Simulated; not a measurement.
`O[BH][GaH2]` + CH₃SH → `CSBO` + `[GaH3]` at 600 K and 1 bar (cleavage of the B–Ga bond).

Gas-phase electronic energies from the program, PBE0-D4/def2-TZVP geometries. CCSD(T)/CBS is the MP2 limit (def2-TZVPP, def2-QZVPP) plus CCSD(T) − MP2 in def2-TZVPP, frozen cores. This one scheme is used for every species. For Ga outer-core shells are correlated without core-valence functions, which leaves a few kJ/mol of doubt a bond. Scalar relativity is left out up to krypton. Each species was taken in one conformer, which may not be the lowest.

```csv
species,CCSD(T)/CBS energy (Eh),H − E (kJ/mol),S (J/(mol·K))
`O[BH][GaH2]`,-2026.31965,150.8,369.1
CH₃SH,-438.22835,152.3,296.8
`CSBO`,-538.87828,225.8,391.2
`[GaH3]`,-1925.70545,74.9,253.2
```

H − E and S are ideal-gas, rigid-rotor, harmonic terms from PBE0-D4/def2-TZVP, for one conformer and one mirror image of each species. 1 Eh = 2625.50 kJ/mol, R = 8.31446 J/(mol·K).

Question: By hand: ΔE, ΔH, ΔS and ΔG.

Answer: ΔE = (-538.87828) + (-1925.70545) − (-2026.31965) − (-438.22835) = -0.03573 Eh = -93.8 kJ/mol. Δ(H − E) = 225.8 + 74.9 − 150.8 − 152.3 = -2.4, so ΔH = -96.2 kJ/mol. ΔS = 391.2 + 253.2 − 369.1 − 296.8 = -21.5 J/(mol·K). ΔG = -96.2 − 600 × (-21.5)/1000 = -83.3 kJ/mol.

Question: By hand: the equilibrium constant, and the temperature at which ΔG would vanish if ΔH and ΔS stayed fixed.

Answer: log₁₀ K = −ΔG/(RT ln 10) = 7.3. ΔG = 0 at ΔH/ΔS = 4474 K, far beyond where these terms or the molecules hold.

ΔH outweighs TΔS. A doubt of 5 kJ/mol in ΔE shifts log₁₀ K by 0.4 here. Other conformers and mirror images would add mixing entropy, several J/(mol·K) or more a flexible species. Modes under 60 cm⁻¹, often nearly free rotors, make the harmonic entropy too high. These are equilibria of isolated gas molecules and say nothing of rates. Largest T1 diagnostic: 0.014 (customary marks: 0.02 for closed shells, 0.045 for open ones).

Wall times of runs on species here (4 to 9 atoms): PBE0-D4/def2-TZVPP single point (4 runs), 0.35 to 7.5 s each on 2 to 4 threads; CCSD(T)/def2-TZVPP single point (4 runs), 1.4 to 74 s each on 2 to 4 threads; MP2/def2-QZVPP single point (2 runs), 16 to 54 s each on 2 threads; PBE0-D4/def2-TZVP vibrational analysis (4 runs), 7.5 s to 2.5 min each on 2 to 4 threads. They ran on various Arm Neoverse and Intel Xeon processors (where recorded). Some hosts were shared, so the times are rough. The program was a development build.
